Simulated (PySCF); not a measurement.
## [Dy(COT)2]− at several levels of theory

Computed with PySCF 2.14.0 (density fitting, no spin-orbit coupling) at the geometry relaxed with BP86:

```xyz
33
[Dy(COT)2]− (singlet in the valence; each metal's 4f electrons, 9 of them, lie in its core potential, out of spins and levels)
Dy    0.0000    0.0000    0.0000
C     1.7980    0.4835    1.9631
C     0.9295    1.6133    1.9631
C    -0.4835    1.7980    1.9631
C    -1.6133    0.9295    1.9631
C    -1.7980   -0.4835    1.9631
C    -0.9295   -1.6133    1.9631
C     0.4835   -1.7980    1.9631
C     1.6133   -0.9295    1.9631
H     2.8594    0.7688    1.8603
H     1.4782    2.5655    1.8603
H    -0.7688    2.8594    1.8603
H    -2.5655    1.4782    1.8603
H    -2.8594   -0.7688    1.8603
H    -1.4782   -2.5655    1.8603
H     0.7688   -2.8594    1.8603
H     2.5655   -1.4782    1.8603
C     1.7980   -0.4835   -1.9631
C     0.9295   -1.6133   -1.9631
C    -0.4835   -1.7980   -1.9631
C    -1.6133   -0.9295   -1.9631
C    -1.7980    0.4835   -1.9631
C    -0.9295    1.6133   -1.9631
C     0.4835    1.7980   -1.9631
C     1.6133    0.9295   -1.9631
H     2.8594   -0.7688   -1.8603
H     1.4782   -2.5655   -1.8603
H    -0.7688   -2.8594   -1.8603
H    -2.5655   -1.4782   -1.8603
H    -2.8594    0.7688   -1.8603
H    -1.4782    2.5655   -1.8603
H     0.7688    2.8594   -1.8603
H     2.5655    1.4782   -1.8603
```

```tsv
level	basis	state	HOMO (eV)	gap (eV)	charge on Dy1 (e)	population of f-type functions on Dy1 (polarisation alone where 4f lies in the core)	dipole about the centre of mass (D)	largest force component (eV/Å)
BP86	Dy lcecp-1-SVP with ECP55, C def2-SVP, H def2-SVP	singlet	-0.24	2.44	0.22	0.06	0.00	0.00
```

In the lcecp rows the 4f levels are missing from HOMO and gap, and the state counts the valence alone.

Charges are Mulliken's, which hang on the basis. The relaxation used the grid (50, 194), these runs (75, 302) or, all-electron (x2c bases, spin-free X2C Hamiltonian), (99, 590).

Question: Order these levels, in the first row's basis, by the HOMO–LUMO gap they give here, smallest first.
A. PBE
B. PBE0
C. BLYP
D. TPSS

Answer: C (2.39 eV), A (2.46 eV), D (2.52 eV), B (4.10 eV).

Question: And their other results?

Answer: 
| level | state | HOMO (eV) | gap (eV) | charge on Dy1 (e) | population of f-type functions on Dy1 (polarisation alone where 4f lies in the core) | dipole about the centre of mass (D) | largest force component (eV/Å) |
| --- | --- | --- | --- | --- | --- | --- | --- |
| BLYP | singlet | 0.06 | 2.39 | -0.03 | 0.06 | 0.00 | 0.15 |
| PBE | singlet | -0.16 | 2.46 | 0.27 | 0.06 | 0.00 | 0.03 |
| PBE0 | singlet | -0.93 | 4.10 | 0.65 | 0.06 | 0.00 | 0.31 |
| TPSS | singlet | -0.12 | 2.52 | 0.40 | 0.06 | 0.00 | 0.20 |

In the first row's basis the gap widens with exact exchange: 2.4 to 2.5 eV for BLYP, BP86, PBE, TPSS (none); 4.1 eV for PBE0 (a fixed share).

No frequency check is given that shows the relaxed geometry to be a minimum. An lcecp potential fixes the number of 4f electrons, so in runs with it no electron can move into or out of that shell.

The highest filled level of some runs lies above zero, as often for anions with such functionals and bases.

Time and hardware: 5 timed runs behind this (inputs of 33 atoms) took 35 to 66 s of wall time each (median 38 s), on 8 threads of Arm Neoverse V1. The hosts were shared, so the times are rough.
